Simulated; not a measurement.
Results of a calculation; reference values are marked as such.
The erbium ion Er2+, configuration [Kr] 4d10 4f12 5s2 5p5.5 6p0.5 (fractional occupations, a model configuration). Code: a radial shooting solver on a logarithmic mesh with Libxc functionals. Model: Dirac Kohn-Sham, PBEsol, spin-unpolarised, spherical densities, finite nucleus; open shells are shared between the two j in proportion to 2j + 1; Fermi nuclear charge, rms radius 5.2516 fm.

Normalised radial functions P(r) = r R(r) (large component), r in bohr:

r           5p1/2
0.001374   0.0055
0.002186   0.0096
0.003476   0.0172
0.005529   0.0318
0.008864   0.0595
0.0141     0.1063
0.02242    0.1726
0.03566    0.2282
0.05717    0.1808
0.09092   -0.0628
0.1446    -0.3240
0.23      -0.0866
0.3687     0.4671
0.5864     0.1153
0.9326    -0.7953
1.483     -0.8846
2.359     -0.3482
3.782     -0.0436
6.015     -0.0012
9.566     0.0000

5p1/2: eigenvalue -47.841 eV, 3 radial nodes at r = 0.0828, 0.246, 0.621 bohr, <r> = 1.40 bohr, 90 % of the charge inside 2.05 bohr.

Time and hardware: the run behind this took 0.21 s on one thread (processor not recorded).
